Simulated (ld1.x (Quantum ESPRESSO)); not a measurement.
## Pseudopotential generation for carbon (C): TM, BLYP, scalar-relativistic.

ld1.x (Quantum ESPRESSO) 7.5 input, shortened:

```
&input
   title='C', zed=6., rel=1, dft='BLYP', iswitch=3,
   config='[He] 2s2 2p2'
 /
 &inputp
   pseudotype=2, tm=.true., lloc=-2, rcloc=1.15,
   nlcc=.true.
 /
2
2S  1  0   2.00   0.00  1.20  1.20  0.0
2P  2  1   2.00   0.00  2.85  2.85  0.0
 &test
   configts(1)='2s2 2p2'
 /
```

(1) Estimate the cutoffs (Ry, on a coarse ladder) from which the occupation-weighted sum of valence levels, in a spherical-Bessel basis at the reference potential, stays within 10 and 1 mRy of its value at 400 Ry.

(2) Does the potential have ghost states?

(3) Which valence shell sets the plane-wave cutoff?

(4) Tests: 2s2 2p1; 2s2 2p0; 2s1 2p0; 2s2 2p1.5; 2s1 2p2; 2s1 2p3; 2s2 2p2.3. Which has the largest error in its energy relative to the reference configuration, and how large is it?

Answers

(1) 35 Ry and 90 Ry.

(2) No extra level below or beside the all-electron valence levels (s, p, d, f tested).

(3) 2s: its level needs 70 Ry to come within 1 mRy, against 18 Ry for 2p.

(4) 2s1 2p0, with +1986 meV (all-electron minus pseudo) on +83.16 eV.

Timing: the calculation behind this took 0.77 s on one thread (processor not recorded).
